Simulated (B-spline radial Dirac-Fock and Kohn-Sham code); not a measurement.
# The Hs atom: differential elastic cross section for electrons at 500 eV

Model: relativistic (Dirac) partial waves in the static field of the Dirac-Fock atom with Furness-McCarthy exchange, without polarisation or absorption potentials. Program: a radial B-spline solver.

```
θ (°)  dσ/dΩ (a₀²/sr)  Sherman function
    0             127             0.000
    1             124             0.000
    2             118            -0.001
    3             108            -0.002
    5            82.4            -0.003
    7            56.0            -0.005
   10            26.4            -0.011
   15            6.13            -0.027
   20            2.71             0.013
   25            2.77             0.069
   30            2.57             0.098
   40           0.718             0.173
   50          0.0848            -0.618
   60           0.856            -0.071
   70           0.873             0.022
   80           0.184             0.159
   90          0.0678            -0.626
  100           0.367            -0.271
  110           0.278            -0.296
  120          0.0377            -0.523
  130           0.139             0.224
  140           0.228             0.172
  150          0.0339             0.369
  160           0.175            -0.103
  170           0.947            -0.024
  180            1.44             0.000
```

The total elastic cross section is 13.9 a₀², the first transport cross section 3.65 a₀² and the second, weighted with (3/2) sin²θ, 5.03 a₀². The mean deflection is ⟨1 − cos θ⟩ = 0.263, and 9.7 % of the collisions scatter beyond 90°.

On this grid of angles the cross section has minima near 20°, 50°, 90°, 120°, 150°, from interference among the few low partial waves with large phase shifts.

Values without a named source are computed, but for edge energies of neutral atoms, which are taken from tables.
